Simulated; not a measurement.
Energy profile

The step: CH₄AlF ([CH3][AlH][F]) + H₂O → CH₄AlFO ([CH3][Al]([OH])[F]) + H₂; bonds formed: H2–H5; dative contacts that become bonds: Al1–O6; bonds broken: Al1–H2, H5–O6 (atoms numbered as in the saddle structure below).

Al1  (-0.479, -0.021, -0.178)
H2  (-0.478, 1.686, -0.635)
C3  (0.378, -0.433, 1.502)
F4  (-1.942, -0.676, -0.604)
H5  (0.082, 1.168, -1.392)
O6  (0.566, 0.090, -1.704)
H7  (1.335, 0.087, 1.604)
H8  (-0.248, -0.149, 2.352)
H9  (0.573, -1.506, 1.589)
H10  (0.214, -0.246, -2.534)
(Å)

Electronic energies by CCSD(T) at an estimated basis limit (MP2 extrapolated from triple and quadruple zeta, plus CCSD(T) − MP2 in triple zeta), on PBE0-D4/def2-TZVP structures; CH₆AlFO, closed shell; no counterpoise correction. Basis: def2-TZVPP and def2-QZVPP; cores frozen in the correlated methods. Extrapolation: Hartree–Fock as exp(−7.88 √X), correlation as X^−2.97.

(1) Give the profile in kcal/mol, counted from the separated reactants. (An estimate is asked for; the value comes from the calculation.)

The T1 diagnostic stays at or below 0.012.

## Answers

(1) The calculation gives:
```
                                                                                                              point  kcal/mol
     separated: CH₄AlF (linked as [CH3][AlH][F]; Al1, H2, C3, F4, H7, H8, H9; singlet) + H₂O (H5, O6, H10; singlet)      0.00
                                                                                                    start structure    -21.87
                                                                                                             saddle     -4.64
                                                                                                      end structure    -31.42
separated: CH₄AlFO (linked as [CH3][Al]([OH])[F]; Al1, C3, F4, O6, H7, H8, H9, H10; singlet) + H₂ (H2, H5; singlet)    -29.70
```
The saddle lies below the separated reactants: the barrier is submerged.

The step is the kind of ligand exchange by which a precursor binds to a hydroxyl group, or is hydrolysed, in atomic layer deposition of oxides.

For scale, one of the runs: CCSD(T)/def2-TZVPP, 219 basis functions, launched by `dft run in.yaml --threads 4 --pin off --events-out ev --progress --plain --max-ram 9574MiB`. Hardware: 4 CPU threads of an Intel Xeon Platinum 8488C, shared host. Wall time 41 s; peak host memory 3.4 GiB.
